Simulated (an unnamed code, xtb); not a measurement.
One start, two levels: C2H8OSi2 (intended: SMILES [SiH3][SiH]1COC1), unrefined distance-geometry conformer 5.

```xyz
13

Si    -2.0253    -0.0506     0.3488
Si     0.0148    -0.7035    -0.1758
C      1.0211     0.4593    -1.1980
O      2.0725     0.4682    -0.2656
C      1.3441     0.0710     0.8627
H     -2.0944     0.1897     1.8071
H     -2.4480     1.1774    -0.3093
H     -2.9657    -1.1542     0.0704
H      0.1976    -2.1160    -0.4713
H      1.3938    -0.0227    -2.1271
H      0.5937     1.4457    -1.4142
H      1.8778    -0.7170     1.4304
H      1.0180     0.9530     1.4418
```
Charge 0, spin multiplicity 1.

With GFN2-xTB (xtb) the first stationary point (minimum) lies 51.6 kJ/mol below the start; the intended bonds are there; point group C1.

Task: What does PBE0/def2-TZVP, restricted (unnamed code) give from the same start?

Result: The same connectivity: the first stationary point (minimum) lies 56.4 kJ/mol below the start; the intended bonds are there; point group Cs.
Bonds (Å): Si1–Si2 2.343, Si1–H6 1.489, Si1–H7 1.488, Si1–H8 1.489, Si2–C3 1.902, Si2–C5 1.902, Si2–H9 1.493, C3–O4 1.440, C3–H10 1.097, C3–H11 1.093, O4–C5 1.440, C5–H12 1.097, C5–H13 1.093; angles (°): Si2–Si1–H6 110.4, Si2–Si1–H7 110.1, Si2–Si1–H8 110.4, H6–Si1–H7 108.7, H6–Si1–H8 108.5, H7–Si1–H8 108.7, Si1–Si2–C3 117.3, Si1–Si2–C5 117.3, Si1–Si2–H9 109.8, C3–Si2–C5 73.3, C3–Si2–H9 117.7, C5–Si2–H9 117.6, Si2–C3–O4 90.3, Si2–C3–H10 115.2 (the first ones only).  Bonds are judged by distance (1.2 times the sum of covalent radii, 1.32 for bridging hydrogen, 1.5 where pieces are held stiffly; atoms across a flat four-ring of two O, N, S or halogen bridges, and doubly bridged s-block atoms, are not joined).
